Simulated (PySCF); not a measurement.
# Radon: a sound run and one with changed settings

Sound run: Rn [Rn], Rn⁺ [Xe] 4f14 5d10 6s2 6p5. Calculation: PySCF 2.14, in cc-pVTZ-PP with ECP60MDF (5s4p3d1f, 39 functions); a scalar-relativistic core potential. In the sound run the correlated levels freeze 5s2 5p6 5d10 outside the core potential. The sound run starts from symmetry-adapted Hartree-Fock orbitals and uses a fine grid where one is needed.

A second run was set up differently.

| species | method | sound run (hartree) | changed run (hartree) | converged |
| --- | --- | --- | --- | --- |
| Rn | MP2 | -287.66901 | -287.78742 | yes |
| Rn⁺ | MP2 | -287.24371 | -287.35712 | yes |

Ionisation energy of Rn:

```csv
method,sound run (eV),changed run (eV)
UHF,10.844,10.844
MP2,11.573,11.709
SCS-MP2,11.515,11.605
```

Question: What was changed?
A. basis contracted for another Hamiltonian
B. level shift left on
C. too few SCF iterations
D. all electrons correlated in a valence basis

Answer: D. A valence basis has no tight correlating functions, so it recovers only part of the core correlation, and not evenly between atom and ion.

Time and hardware: 12 of the runs behind this (PySCF) took 0.02 to 1.7 s of wall time each (median 0.17 s), on one thread of Arm Neoverse V1. The hosts were shared, so the times are rough. Work shared with other runs, such as the integrals, isn't counted.
